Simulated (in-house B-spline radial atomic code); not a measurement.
**How G0W0 and RPA depend on the start: At-**

Configuration [Xe] 4f14 5d10 6s2 6p6. Computed with a B-spline radial code for spherical atoms: all electrons, scalar-relativistic (spin-free one-electron X2C), finite nucleus, each spin shell either full or empty, empty states to l = 9 with an (l + 1/2)⁻⁴ tail; G0W0 by contour deformation at full frequency.

The anion's configuration is assumed.

Without the two-electron picture change, the correlation of inner shells comes somewhat too large for so heavy an element.

Spin-orbit coupling, left out, splits p levels strongly here.

```csv
start,mean-field 6p (eV),G0W0 (eV),QP weight,RPA correlation (Eh)
Hartree-Fock,-3.171,?,?,?
LC-wPBE,-3.335,-3.457,0.917,-7.4724
wB97X,-3.059,-3.612,0.909,-7.4431
BHandHLYP,-1.805,?,?,?
CAM-B3LYP,-2.139,-3.399,0.872,-7.4732
```

Problem. What G0W0 level, weight and RPA correlation energy follow from the BHandHLYP start?

Solution. G0W0 level -3.323 eV, weight 0.857, RPA correlation -7.3807 hartree.

Problem. What G0W0 level, weight and RPA correlation energy follow from the Hartree-Fock start?

Solution. G0W0 level -3.602 eV, weight 0.918, RPA correlation -7.1469 hartree.

Problem. How much of the dependence on the start does G0W0 remove?

Solution. The mean-field levels span 1.53 eV and the G0W0 levels 0.289 eV.

Timing: 4 timed runs behind this took 12 to 15 s of wall time each, on one thread (processor not recorded).
